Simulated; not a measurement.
Results of a calculation; reference values are marked as such.
Fractional charge and spin in the 6p shell of nobelium: the spin-up occupation runs from 2 to 3 and the spin-down occupation from 2 to 3; the fullest corner is No+, [Hg] 5f14 7s(up 0.5, down 0.5) 6p(up 3, down 3). Code: a radial shooting solver on a logarithmic mesh with Libxc functionals. Model: scalar-relativistic Kohn-Sham, PBE, spin-polarised, spherical densities, point nucleus. Energy (eV) above the fullest corner. The planes named below are the two flat planes that join the four corners, with an edge along up + down = one added electron.

down \ up       2    2.25     2.5    2.75       3
2          89.695  75.678  62.459  50.028  38.376
2.25       75.678  62.507  50.123  38.516  27.674
2.5        62.459  50.123  38.562  27.765  17.719
2.75       50.028  38.516  27.765  17.764   8.500
3          38.376  27.674  17.719   8.500   0.000

Corners above the fullest one (they belong to No2+ and the next ion): (up 3, down 2) 38.376 eV, (up 2, down 3) 38.376 eV, (up 2, down 2) 89.695 eV. With half an added electron in each spin the energy lies 0.186 eV from the planes, and with half an added electron in spin up alone -1.577 eV. The planes are only a guide here: the flat-plane condition holds for ground states with one frontier orbital, while this shell lies below other occupied shells, so the corners above the fullest one are inner-hole states and not the ground states of those ions.

Time and hardware: 15 timed runs behind this took 0.55 to 0.61 s of wall time each (median 0.57 s), on one thread (processor not recorded).
